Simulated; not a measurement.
Results of a calculation; reference values are marked as such.
The germanium ion Ge7+, 25 electrons, occupied as [Ar] 3d7.

Level of theory: scalar-relativistic Kohn-Sham, r2SCAN, spin-unpolarised, spherical densities, finite nucleus; meta-GGA in the generalised Kohn-Sham scheme; Fermi nuclear charge, rms radius 4.0742 fm (a radial shooting solver on a logarithmic mesh with Libxc functionals).

Energy parts (hartree):
total: -2082.16931
kinetic: 2120.48796
electron-nucleus: -4886.84242
Hartree: 759.45404
exchange-correlation: -75.26889

Orbitals (lengths in bohr, moments of r in powers of bohr; <r^-3> diverges for s and p1/2):
orbital,occ.,eigenvalue (hartree),<r^4>,<1/r>,<r^2>,<r^-3>
1s,2,-409.3554,0.00002282,32.38,0.002975,-
2s,2,-56.30894,0.004664,7.126,0.05185,-
2p,6,-49.82161,0.003432,6.969,0.04129,995.2
3s,2,-11.40945,0.2746,2.357,0.4195,-
3p,6,-9.36634,0.3243,2.221,0.4440,146.5
3d,7,-6.02837,0.4536,1.979,0.4802,17.49

The highest occupied level is 3d at -164.04 eV. The density falls to 0.001 e/bohr^3 at r = 1.95 bohr. Summed over all electrons, <r^2> = 7.222 bohr^2, which gives a Langevin (diamagnetic) susceptibility term of -5.72 x 10^-6 cm^3/mol.

Timing: the calculation behind this took 0.1 s (wall time) on one thread of Intel Xeon Platinum 8259CL. The host was shared with other jobs.
